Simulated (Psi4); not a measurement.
BeI$_{2}$ (SMILES [I][Be][I]), singlet, at a GFN2-xTB geometry (such geometries of metal compounds can be far from the true shape) (core potentials on I).

Here is a job for Psi4.
```
memory 2 GB

molecule {
0 1
  Be    0.00000000    0.00000000    0.00000000
  I     0.00000000    0.00000000    2.20073720
  I    -0.00000000   -0.00000000   -2.20073720
}

set basis def2-svpd

energy('pbe')
print_variables()
```

Task: What total energy does PBE/def2-SVPD in Psi4 give?

Result: -610.1884 Eh

Task: Estimate the number of basis functions that PBE/def2-SVPD returns for this input.

Result: 82

Task: Predict the dipole moment from PBE/def2-SVPD.

Result: 0.00 D

Task: What is the computed nuclear repulsion energy (PBE/def2-SVPD)?

Result: 123.2329 Eh
